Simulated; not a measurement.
Molecular dynamics of CH$_{4}$AlFS

Input:

```yaml
crystal:
  periodic: [false, false, false]
  atoms:
    - { symbol: F, position_ang: [-1.908761, 1.200056, 0.060771] }
    - { symbol: Al, position_ang: [-0.384776, 0.969892, -0.427048] }
    - { symbol: C, position_ang: [0.795176, -0.050684, 0.569868] }
    - { symbol: S, position_ang: [0.05188, -1.347661, -0.640616] }
    - { symbol: H, position_ang: [0.070409, 1.708878, -1.565618] }
    - { symbol: H, position_ang: [0.610958, -0.404818, 1.580923] }
    - { symbol: H, position_ang: [1.842308, -0.054646, 0.279513] }
    - { symbol: H, position_ang: [-0.92379, -1.553551, 0.205877] }
magnetization:
  spin_polarized: true
basis:
  gaussian: { orbitals: STO-3G }
hamiltonian:
  xc: { name: BHLYP }
md:
  timestep: 0.5
  n_steps: 100
  ensemble: nvt_langevin
  temperature: 500.0
  initial_velocities: maxwell_boltzmann
  seed: 633448
  friction: 0.05
  temperature_schedule:
    - { n_steps: 25, end_temperature: 500.0 }
    - { n_steps: 75, end_temperature: 1500.0 }
```

Command:

```bash
$ dft run input.yaml --threads 1 --pin off --max-ram 2048MiB --backend cpu --events-out ev --progress --plain --runs-dir out
```

It goes on from the last frame of an earlier run, with new velocities.

Output, in part (one step line in 4, the closing report, with atoms numbered from 0):

```
md step     0: t =     0.00 fs  T =   437.5 K (target 500.0 K)  F+E_penalty+E_count = -20999.42662635 eV  E_kin = 0.452410 eV  (22 SCF iters)
md step     4: t =     2.00 fs  T =   381.7 K (target 500.0 K)  F+E_penalty+E_count = -20999.39219431 eV  E_kin = 0.394664 eV  (26 SCF iters)
md step     8: t =     4.00 fs  T =   367.9 K (target 500.0 K)  F+E_penalty+E_count = -20999.33590672 eV  E_kin = 0.380392 eV  (23 SCF iters)
md step    12: t =     6.00 fs  T =   444.4 K (target 500.0 K)  F+E_penalty+E_count = -20999.32097939 eV  E_kin = 0.459594 eV  (26 SCF iters)
md step    16: t =     8.00 fs  T =   370.4 K (target 500.0 K)  F+E_penalty+E_count = -20999.27649152 eV  E_kin = 0.383040 eV  (25 SCF iters)
md step    20: t =    10.00 fs  T =   428.3 K (target 500.0 K)  F+E_penalty+E_count = -20999.28823300 eV  E_kin = 0.442873 eV  (23 SCF iters)
md step    24: t =    12.00 fs  T =   484.4 K (target 500.0 K)  F+E_penalty+E_count = -20999.35413948 eV  E_kin = 0.500933 eV  (24 SCF iters)
md step    28: t =    14.00 fs  T =   383.4 K (target 533.3 K)  F+E_penalty+E_count = -20999.23924070 eV  E_kin = 0.396457 eV  (21 SCF iters)
md step    32: t =    16.00 fs  T =   481.4 K (target 586.7 K)  F+E_penalty+E_count = -20999.27981861 eV  E_kin = 0.497819 eV  (22 SCF iters)
md step    36: t =    18.00 fs  T =   344.4 K (target 640.0 K)  F+E_penalty+E_count = -20999.36041429 eV  E_kin = 0.356130 eV  (22 SCF iters)
md step    40: t =    20.00 fs  T =   487.2 K (target 693.3 K)  F+E_penalty+E_count = -20999.28286673 eV  E_kin = 0.503786 eV  (22 SCF iters)
md step    44: t =    22.00 fs  T =   453.0 K (target 746.7 K)  F+E_penalty+E_count = -20999.35819724 eV  E_kin = 0.468474 eV  (22 SCF iters)
md step    48: t =    24.00 fs  T =   499.3 K (target 800.0 K)  F+E_penalty+E_count = -20999.41734942 eV  E_kin = 0.516299 eV  (24 SCF iters)
md step    52: t =    26.00 fs  T =   588.9 K (target 853.3 K)  F+E_penalty+E_count = -20999.45413850 eV  E_kin = 0.608922 eV  (24 SCF iters)
md step    56: t =    28.00 fs  T =   463.7 K (target 906.7 K)  F+E_penalty+E_count = -20999.33829922 eV  E_kin = 0.479501 eV  (24 SCF iters)
md step    60: t =    30.00 fs  T =   372.4 K (target 960.0 K)  F+E_penalty+E_count = -20999.22589996 eV  E_kin = 0.385122 eV  (21 SCF iters)
md step    64: t =    32.00 fs  T =   473.7 K (target 1013.3 K)  F+E_penalty+E_count = -20999.40263149 eV  E_kin = 0.489860 eV  (24 SCF iters)
md step    68: t =    34.00 fs  T =   759.4 K (target 1066.7 K)  F+E_penalty+E_count = -20999.45228105 eV  E_kin = 0.785303 eV  (24 SCF iters)
md step    72: t =    36.00 fs  T =  1313.4 K (target 1120.0 K)  F+E_penalty+E_count = -20999.40237272 eV  E_kin = 1.358132 eV  (24 SCF iters)
md step    76: t =    38.00 fs  T =  1169.7 K (target 1173.3 K)  F+E_penalty+E_count = -20999.33058287 eV  E_kin = 1.209611 eV  (25 SCF iters)
md step    80: t =    40.00 fs  T =  1153.7 K (target 1226.7 K)  F+E_penalty+E_count = -20999.23916989 eV  E_kin = 1.193049 eV  (24 SCF iters)
md step    84: t =    42.00 fs  T =   909.1 K (target 1280.0 K)  F+E_penalty+E_count = -20999.01805873 eV  E_kin = 0.940080 eV  (24 SCF iters)
md step    88: t =    44.00 fs  T =   812.9 K (target 1333.3 K)  F+E_penalty+E_count = -20998.86408471 eV  E_kin = 0.840610 eV  (26 SCF iters)
md step    92: t =    46.00 fs  T =   679.7 K (target 1386.7 K)  F+E_penalty+E_count = -20998.75668731 eV  E_kin = 0.702908 eV  (26 SCF iters)
md step    96: t =    48.00 fs  T =   777.1 K (target 1440.0 K)  F+E_penalty+E_count = -20998.88161955 eV  E_kin = 0.803606 eV  (25 SCF iters)
md step   100: t =    50.00 fs  T =  1015.3 K (target 1493.3 K)  F+E_penalty+E_count = -20998.95348050 eV  E_kin = 1.049866 eV  (25 SCF iters)
Total energy: -20998.95359371 eV, -771.6973109669 hartree
Atom 0 at    -1.948983     0.977510     0.084673 Å, force    -0.115293     0.385007    -0.002459 eV/Å
Atom 1 at    -0.431934     0.946377    -0.508809 Å, force     0.267811     0.549626    -0.422566 eV/Å
Atom 2 at     0.692157    -0.050276     0.661232 Å, force     0.398837     0.724867     1.363538 eV/Å
Atom 3 at    -0.228203    -1.380437    -0.481604 Å, force     2.255359     0.720598     0.847800 eV/Å
Atom 4 at    -0.044470     1.766069    -1.719206 Å, force    -0.093137    -0.561774     0.566021 eV/Å
Atom 5 at     0.314682    -0.002312     1.749306 Å, force     0.447896    -1.069302    -2.129757 eV/Å
Atom 6 at     1.846478    -0.083567     0.732649 Å, force    -2.481738    -0.606184    -0.833940 eV/Å
Atom 7 at    -1.258492    -1.543666     0.329387 Å, force    -0.679736    -0.142838     0.611366 eV/Å
Dipole moment:     0.099802    -0.161662     0.093443 e Å
```

The run went to its last step. The schedule's set-point averaged 1167 K over the second half and the system 793 K, so it lags behind the ramp. A run of 0.05 ps of so small a system gives no equilibrium averages. Limits of this set-up: minimal basis.

The same pairs are bonded in the first frame and the last. Pairs count as bonded within 1.25 times the sum of covalent radii (0.12 Å more for H–H).

Last frame:

```xyz
8
Properties=species:S:1:pos:R:3
F -1.949 0.978 0.085
Al -0.432 0.946 -0.509
C 0.692 -0.050 0.661
S -0.228 -1.380 -0.482
H -0.044 1.766 -1.719
H 0.315 -0.002 1.749
H 1.847 -0.084 0.733
H -1.258 -1.544 0.329
```

The run took 4.3 min on 1 thread of Intel(R) Xeon(R) Processor @ 2.70GHz (shared host), peak memory 0.13 GiB.
